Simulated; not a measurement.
All-electron atom: the radon ion Rn3+ in [Hg] 6p1 5f2 (not the ground configuration). Method: scalar-relativistic Kohn-Sham, SCAN, spin-polarised, spherical densities, finite nucleus; open shells are filled with parallel spins first (spin-orbit coupling, left out, can overturn this in heavy ions); meta-GGA in the generalised Kohn-Sham scheme; Fermi nuclear charge, rms radius 5.6915 fm; computed with a radial shooting solver on a logarithmic mesh with Libxc functionals.

Radial electron density D(r) = 4 pi r^2 rho(r):

| r (bohr) | D(r) (e/bohr) | spin D(r) |
|---|---|---|
| 0.001724 | 32.21 | -0.000110 |
| 0.002355 | 46.92 | -0.000139 |
| 0.003192 | 65.09 | -0.000140 |
| 0.00436 | 86.31 | -0.0000445 |
| 0.005909 | 106.0 | 0.000295 |
| 0.008073 | 119.4 | 0.00122 |
| 0.01094 | 120.9 | 0.00322 |
| 0.01495 | 112.4 | 0.00707 |
| 0.02042 | 108.0 | 0.0127 |
| 0.02768 | 124.5 | 0.0173 |
| 0.03781 | 156.1 | 0.0144 |
| 0.05124 | 163.3 | 0.0000899 |
| 0.07 | 137.1 | -0.0102 |
| 0.09487 | 135.3 | 0.0122 |
| 0.1296 | 157.0 | 0.0483 |
| 0.1771 | 120.6 | 0.0633 |
| 0.24 | 91.79 | 0.122 |
| 0.3278 | 108.8 | 0.120 |
| 0.4443 | 75.01 | 0.0103 |
| 0.607 | 36.74 | 0.131 |
| 0.8227 | 29.04 | 0.254 |
| 1.124 | 17.46 | 0.518 |
| 1.535 | 7.502 | 1.31 |
| 2.081 | 3.188 | 1.46 |
| 2.843 | 1.084 | 0.827 |
| 3.853 | 0.2938 | 0.279 |
| 5.263 | 0.05047 | 0.0503 |
| 7.133 | 0.003637 | 0.00364 |

D(r) has 4 maxima, at r = 0.00970, 0.0466, 0.130, 0.328 bohr, and minima at 0.0192, 0.0828, 0.232 bohr, inside which lie 1.86, 10.97, 30.09 electrons.

Time and hardware: the run behind this took 0.29 s (wall time) on one thread (processor not recorded).
